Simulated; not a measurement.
Initial-state core-level shifts of neutral lawrencium when its valence configuration changes from [Rn] 5f14 7s2 7p1. Calculated with a radial shooting solver on a logarithmic mesh with Libxc functionals: Dirac Kohn-Sham, LDA (Slater exchange, Perdew-Wang correlation), spin-unpolarised, spherical densities, finite nucleus; open shells are shared between the two j in proportion to 2j + 1; Fermi nuclear charge, rms radius 5.95 fm (estimated from 0.836 A^(1/3) + 0.57 fm). Shifts are changes of the shell-averaged eigenvalues in eV (positive: less bound); the change of the density at the nucleus, which sets a Mossbauer isomer shift, is in e/bohr^3, on a base of 1.567e+07.

5f14 7s1.5 7p1.5: 2s -0.906; 4f -0.901; 5d -0.905; 6s -0.911; density at nucleus -188
5f12 6d2 7s2 7p1: 2s -12.908; 4f -13.669; 5d -12.349; 6s -8.408; density at nucleus +797
5f13 7s2 7p2: 2s -9.457; 4f -9.786; 5d -9.236; 6s -7.408; density at nucleus +557
5f14 6d1 7s2: 2s +2.575; 4f +2.558; 5d +2.596; 6s +2.659; density at nucleus -123
5f14 6d0.5 7s2 7p0.5: 2s +1.353; 4f +1.343; 5d +1.363; 6s +1.396; density at nucleus -66
5f12 6d1 7s2 7p2: 2s -16.106; 4f -16.833; 5d -15.527; 6s -11.575; density at nucleus +972
5f11 6d3 7s2 7p1: 2s -19.630; 4f -20.820; 5d -18.598; 6s -12.365; density at nucleus +1215
5f14 6d1 7s1 7p1: 2s +0.828; 4f +0.816; 5d +0.851; 6s +0.904; density at nucleus -472
5f14 7s1 7p2: 2s -1.772; 4f -1.762; 5d -1.769; 6s -1.782; density at nucleus -394

Run times: 10 timed runs behind this took 0.23 to 0.27 s of wall time each (median 0.25 s), on one thread (processor not recorded).
